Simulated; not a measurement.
Saddle height: PBE against B3LYP (VWN5) for 8 period-3 main-group species (kcal/mol; each level at its own relaxed geometries; where no basis is named, def2-TZVP; DFT functionals carry a dispersion term only where D3 is named).

```csv
species,quantity,PBE
"C2H5FSi2 (SMILES FC1=C([SiH3])[SiH2]1), singlet",Cs saddle (; mode on H atoms) above the Cs minimum,0.4
"CH7ClSi2 (SMILES C[SiH2][SiH2]Cl), singlet",Cs saddle (C-Si-Si-Cl eclipsed; torsion about Si-Si) above the C1 minimum,0.9
"C2H5FSi (SMILES C=C(F)[SiH3]), singlet",Cs saddle (; mode on H atoms) above the Cs minimum,1.7
"C3H7Al (SMILES C=[CH][AlH][CH3]), singlet",Cs saddle (; mode on H atoms) above the Cs minimum,0.1
"CH8Si3, singlet",Cs saddle (; mode on H atoms) above the C2v minimum,1.5
"CH4F2Si (SMILES C[SiH](F)F), singlet",Cs saddle (; mode on H atoms) above the Cs minimum,1.1
"CH(SiH3)3, singlet",Cs saddle (tetrahedral; mode on H atoms) above the C3 minimum,0.7
"CH4Cl2Si (SMILES C[SiH](Cl)Cl), singlet",Cs saddle (; mode on H atoms) above the Cs minimum,1.4
```

Question: In which direction, and by how much, should these PBE values differ from B3LYP (VWN5)?

Answer: Over these rows PBE lies above B3LYP (VWN5) in 0 and below it in 4; in the other 4 the difference rounds to 0.0. Mean signed difference -0.04 kcal/mol (median -0.03), mean absolute 0.04 kcal/mol. Range: -0.1 to 0.0 kcal/mol; nearest: C2H5FSi2 (SMILES FC1=C([SiH3])[SiH2]1), singlet; C3H7Al (SMILES C=[CH][AlH][CH3]), singlet; CH8Si3, singlet; CH(SiH3)3, singlet.

```json
[
 {"species": "C2H5FSi2 (SMILES FC1=C([SiH3])[SiH2]1), singlet", "quantity": "Cs saddle (; mode on H atoms) above the Cs minimum", "PBE": "0.4", "B3LYP (VWN5)": "0.5", "PBE − B3LYP (VWN5)": "0.0"},
 {"species": "CH7ClSi2 (SMILES C[SiH2][SiH2]Cl), singlet", "quantity": "Cs saddle (C-Si-Si-Cl eclipsed; torsion about Si-Si) above the C1 minimum", "PBE": "0.9", "B3LYP (VWN5)": "0.9", "PBE − B3LYP (VWN5)": "-0.1"},
 {"species": "C2H5FSi (SMILES C=C(F)[SiH3]), singlet", "quantity": "Cs saddle (; mode on H atoms) above the Cs minimum", "PBE": "1.7", "B3LYP (VWN5)": "1.8", "PBE − B3LYP (VWN5)": "-0.1"},
 {"species": "C3H7Al (SMILES C=[CH][AlH][CH3]), singlet", "quantity": "Cs saddle (; mode on H atoms) above the Cs minimum", "PBE": "0.1", "B3LYP (VWN5)": "0.1", "PBE − B3LYP (VWN5)": "0.0"},
 {"species": "CH8Si3, singlet", "quantity": "Cs saddle (; mode on H atoms) above the C2v minimum", "PBE": "1.5", "B3LYP (VWN5)": "1.5", "PBE − B3LYP (VWN5)": "0.0"},
 {"species": "CH4F2Si (SMILES C[SiH](F)F), singlet", "quantity": "Cs saddle (; mode on H atoms) above the Cs minimum", "PBE": "1.1", "B3LYP (VWN5)": "1.1", "PBE − B3LYP (VWN5)": "-0.1"},
 {"species": "CH(SiH3)3, singlet", "quantity": "Cs saddle (tetrahedral; mode on H atoms) above the C3 minimum", "PBE": "0.7", "B3LYP (VWN5)": "0.7", "PBE − B3LYP (VWN5)": "0.0"},
 {"species": "CH4Cl2Si (SMILES C[SiH](Cl)Cl), singlet", "quantity": "Cs saddle (; mode on H atoms) above the Cs minimum", "PBE": "1.4", "B3LYP (VWN5)": "1.5", "PBE − B3LYP (VWN5)": "-0.1"}
]
```

Energies are electronic, between relaxed structures, without zero-point terms. B3LYP (VWN5) is itself an approximate functional, so these are differences between two approximations. How the rows were picked: each rests on the lowest structure that B3LYP (VWN5) found for a species, and only if it has the bonds drawn (isomer and cluster sets apart). 16 such values of this class stand on points that pass the checks (modes over 15 cm⁻¹, clear bonding, no singlet with degenerate open orbitals and, where defined, T1 under 0.022 for singlets or 0.03 for open shells and <S²> within 0.1 of the pure value); species with a large T1 in CCSD(T) are not taken. For 15 of them PBE reaches like points (same bonds, angles within 12°, torsions within 30°, angle sums at three-coordinate atoms within 8°) that pass too; the other 1 are left out, so the spread may be understated. These 8, one a species, are a random draw from those not tabulated elsewhere. Differences are taken before rounding.

C3H7Al (SMILES C=[CH][AlH][CH3]), singlet: The multiplicity was held at 1; other spin states were not compared, and one may lie lower.
